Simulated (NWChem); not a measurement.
|  | SMILES | formula | geometry optimised at |
|---|---|---|---|
| A | Br[Te][SiH3] | SiH3TeBr | PBE0/def2-SVP |
| B | [GeH3][GeH3] | Ge2H6 | PBE0/def2-SVP |
| C | [GeH3][SiH3] | GeSiH6 | PBE0/def2-SVP |
| D | [Te]([SiH3])I | SiH3TeI | PBE0/def2-SVP |

Question: Rank by static isotropic polarisability, lowest first, as NWChem gives it at CAM-B3LYP/def2-SVPD; def2 core potentials past Kr.

Answer: C (65.5 bohr³), B (69.2 bohr³), A (94.0 bohr³), D (108.5 bohr³)
